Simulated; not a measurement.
Results of a calculation; reference values are marked as such.
The germanium ion Ge2+, configuration [Ne] 3s2 3p4 3d10 4s2 4d2 (not the ground configuration).

Code: a radial shooting solver on a logarithmic mesh with Libxc functionals. Model: Dirac Kohn-Sham, PBE, spin-unpolarised, spherical densities, finite nucleus; open shells are shared between the two j in proportion to 2j + 1; Fermi nuclear charge, rms radius 4.0742 fm.

Energy parts (hartree):
part                       energy
total                 -2087.79243
kinetic                2132.11121
electron-nucleus      -4987.77717
Hartree                 845.18458
exchange-correlation    -77.31105

Orbitals (lengths in bohr, moments of r in powers of bohr; <r^-3> diverges for s and p1/2):
orbital,occ.,eigenvalue (hartree),<r^-3>,<r^2>,small-component weight
1s1/2,2,-405.0924,-,0.002972,1.34e-02
2s1/2,2,-52.50235,-,0.05189,2.60e-03
2p1/2,2,-46.96799,-,0.04023,2.59e-03
2p3/2,4,-45.79227,961.8,0.04172,2.54e-03
3s1/2,2,-8.08123,-,0.4333,6.16e-04
3p1/2,1.33333,-6.23370,-,0.4557,5.69e-04
3p3/2,2.66667,-6.06855,136.3,0.4697,5.56e-04
3d3/2,4,-2.90653,16.39,0.5487,4.47e-04
3d5/2,6,-2.88190,15.95,0.5546,4.43e-04
4s1/2,2,-1.47815,-,3.359,1.10e-04
4p1/2,0,-1.06076,-,4.398,8.59e-05
4p3/2,0,-1.04298,14.76,4.510,8.41e-05
4d3/2,0.8,-0.49422,1.024,9.613,4.33e-05
4d5/2,1.2,-0.49271,1.002,9.670,4.31e-05
5s1/2,0,-0.47075,-,18.06,2.95e-05

The highest occupied level is 4d5/2 at -13.407 eV. The configuration is held as typed, so some empty levels lie below it. The electron density at the nucleus is 3.177e+04 e/bohr^3. The density falls to 0.001 e/bohr^3 at r = 4.37 bohr. Summed over all electrons, <r^2> = 34.62 bohr^2, which gives a Langevin (diamagnetic) susceptibility term of -27.4 x 10^-6 cm^3/mol.

Timing: the calculation behind this took 0.12 s of wall time on one thread (processor not recorded).
